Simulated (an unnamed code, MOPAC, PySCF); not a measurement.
Constitutional and geometric isomers with formula CH6O2Si. Isolated molecules, 0 K electronic values unless said otherwise. One relaxed conformer stands for each flexible species; it need not be the lowest. Strings in code marks are SMILES.

Quantity: vertical ionisation energy (energy after one electron is removed minus that of the parent at the parent's geometry), in eV.

Level 1: frozen-core MP2/cc-pVTZ // B3LYP-D3(BJ)/def2-TZVP (unnamed code)
Level 2: PBE/6-31G* // B3LYP-D3(BJ)/def2-TZVP (PySCF)
Level 3: minus the HOMO energy of PM3 // B3LYP-D3(BJ)/def2-TZVP (MOPAC)
Level 4: minus the HOMO energy of PM6 // B3LYP-D3(BJ)/def2-TZVP (MOPAC)

```tsv
species	level 2	level 3	level 4
`OCO[SiH3]` (H–O–C–O torsion -66°, O–C–O–Si torsion -57°)	9.87	10.16	11.03
```

Task: What does level 1 give for each?

Result: 
- `OCO[SiH3]` (H–O–C–O torsion -66°, O–C–O–Si torsion -57°): 11.57
